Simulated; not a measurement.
Calculated with an electronic-structure code (gas phase, PBE0-D4/def2-TZVP geometries, no zero-point term in ΔE). CBS: MP2 limit from def2 TZ/QZ plus the TZ coupled-cluster correction, frozen cores. This one scheme is used for every species. Functionals use def2-TZVPP. One conformer a species, not always the lowest.

Consider the substitution at a C–C bond: `O=CC([SiH3])=S` + NH₃ → `NC([SiH3])=S` + `C=O`.

`O=CC([SiH3])=S`:

```xyz
9

O     0.656   -1.493    1.255
C    -0.256   -0.721    1.391
C    -0.580    0.306    0.354
Si    0.526    0.324   -1.189
S    -1.821    1.306    0.615
H    -0.912   -0.716    2.283
H     0.033    1.404   -2.073
H     1.926    0.584   -0.773
H     0.429   -0.993   -1.864
```

NH₃:

Cartesian coordinates in Å:
```
N -0.176 -0.060 0.211
H -0.393 0.831 -0.217
H 0.785 -0.013 0.526
H -0.215 -0.759 -0.521
```

`NC([SiH3])=S`:

Z-matrix (Å, degrees):
```
Si
C 1 1.892
H 1 1.480 2 108.6
H 1 1.480 2 108.6 3 -121.1
H 1 1.495 2 110.0 3 119.4
S 2 1.643 1 116.2 3 60.7
N 2 1.335 1 119.7 3 -119.3
H 7 1.010 2 119.5 1 180.0
H 7 1.006 2 121.8 1 -0.0
```

`C=O`:

Z-matrix (Å, degrees):
```
C
O 1 1.195
H 1 1.109 2 122.0
H 1 1.109 2 122.0 3 -180.0
```

| species | PBE0-D4 energy (Eh) |
| --- | --- |
| `O=CC([SiH3])=S` | -841.12908 |
| NH₃ | -56.51608 |
| `NC([SiH3])=S` | -783.23523 |
| `C=O` | -114.42005 |

Q: Work out ΔE.

A: ΔE = (-783.23523) + (-114.42005) − (-841.12908) − (-56.51608) = -0.01012 Eh = -6.4 kcal/mol. CCSD(T)/CBS gives -2.3 kcal/mol.

Largest T1 diagnostic among the species: 0.018.

In def2-TZVPP, CCSD(T) changes the Hartree–Fock value by +4.2 kcal/mol (the triples alone add +0.4 kcal/mol) and MP2 changes it by +4.0 kcal/mol.

Wall times of runs on species here (4 to 9 atoms): PBE0-D4/def2-TZVPP single point (4 runs), 0.35 to 4.2 s each on 2 to 4 threads; PBE0-D4/def2-TZVP vibrational analysis (3 runs), 4 s to 2.5 min each on 2 threads; PBE0-D4/def2-TZVP relaxation (4 runs), 2.4 to 32 s each on 2 to 4 threads; CCSD(T)/def2-TZVPP single point (4 runs), 1 to 93 s each on 2 to 4 threads. They ran on various AMD EPYC and Arm Neoverse processors (where recorded). Some hosts were shared, so the times are rough. The program was a development build.
